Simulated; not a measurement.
Correlation energies from several functionals, in hartree. Species: Kr3+ [Ar] 3d10 4s2 4p3; Rb+ [Kr]; Hg [Hg]. Calculated with a radial shooting solver on a logarithmic mesh with Libxc functionals: non-relativistic Kohn-Sham, LDA (Slater exchange, Perdew-Wang correlation), spin-polarised, spherical densities, point nucleus. Every spin shell is full or empty, so the densities are truly spherical. Functionals are evaluated on that one density, not self-consistently.

functional     Kr3+      Rb+       Hg
PW92        -3.0854  -3.3263  -8.3219
Wigner      -1.6975  -1.9185  -4.3264
PBEsol      -1.8649  -2.0446  -5.4875
LYP         -1.6228  -1.7734  -4.3447
P86         -1.8541  -2.0360  -5.5091
PW91        -1.7738  -1.9424  -5.2567
AM05        -2.8538  -3.0759  -7.8405
OP (B88)    -1.5620  -1.7160  -4.2561
TPSS        -1.6312  -1.7941  -4.9000
SCAN        -1.6340  -1.7842  -4.9460
B95         -1.9794  -2.1571  -6.0736
Tao-Mo      -1.5570  -1.7123  -4.7922

Time and hardware: 3 timed runs behind this took 0.25 to 0.43 s of wall time each, on one thread (processor not recorded).
